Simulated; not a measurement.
Trial structure: [ReF6]+ (intended: SMILES [F][Re+]([F])([F])([F])([F])[F]), all coordinates scaled by 1.25.

```xyz
7

Re     0.0012    -0.0009    -0.0001
F      1.3312    -0.5340    -1.6258
F     -1.3291     0.5369     1.6241
F     -1.3465     0.9416    -1.4121
F     -1.0560    -1.8761    -0.2498
F      1.0537     1.8767     0.2496
F      1.3455    -0.9441     1.4141
```
Charge +1, spin multiplicity 1.

Problem. What does the optimisation end at, by PBE-D3(BJ)/def2-TZVP with def2 ECPs, restricted as run?

Solution. After 6 energy evaluations the energy has fallen by 183.4 kcal/mol and the intended bonds are there. The end point (Oh): minimum.

Final geometry:
```xyz
7

Re     0.0000     0.0000     0.0000
F      1.1142    -0.4470    -1.3598
F     -1.1141     0.4471     1.3598
F     -1.1263     0.7897    -1.1824
F     -0.8834    -1.5706    -0.2075
F      0.8834     1.5706     0.2075
F      1.1262    -0.7897     1.1824
```

Spin–orbit coupling is left out, which matters for heavy atoms. Bonds are judged by distance (1.2 times the sum of covalent radii, 1.32 for bridging hydrogen, 1.5 where pieces are held stiffly; atoms across a flat four-ring of two O, N, S or halogen bridges, and doubly bridged s-block atoms, are not joined).
